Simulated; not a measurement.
Results of a calculation; reference values are marked as such.
Task: Mean orbital radii <r> (bohr) of neutral bohrium, [Rn] 5f14 6d5 7s2, of relativity; Dirac values are averaged over j with weights 2j + 1. Spin-unpolarised spherical Kohn-Sham, PBEsol, point nucleus unless stated (finite: rms radius 5.9733 fm), a radial shooting solver on a logarithmic mesh with Libxc functionals. A level marked "c x" has the speed of light scaled by that factor and shares open shells by 2j + 1; other Dirac levels either fill j = l - 1/2 first or share by 2j + 1.

shell       non-rel.
4p            0.2979
4d            0.2895
4f            0.2686
5s            0.5955
5p            0.6122
5d            0.6541
6s             1.300
5f            0.7880
6p             1.435
6d             2.043
7s             3.708
7p (empty)     5.033

Give the values at the level "Dirac, 2j+1 shares".

Result: 
shell       Dirac, 2j+1 shares  change of magnitude (%)
4p                      0.2722                    -8.61
4d                      0.2849                    -1.58
4f                      0.2727                    +1.51
5s                      0.4959                   -16.73
5p                      0.5639                    -7.88
5d                      0.6508                    -0.51
6s                       1.052                   -19.06
5f                      0.8350                    +5.96
6p                       1.319                    -8.08
6d                       2.222                    +8.77
7s                       2.867                   -22.68
7p (empty)               4.897                    -2.70

Cost: of two timed runs behind this, the shorter took 0.22 s of wall time and the longer 0.34 s, on one thread (processor not recorded).
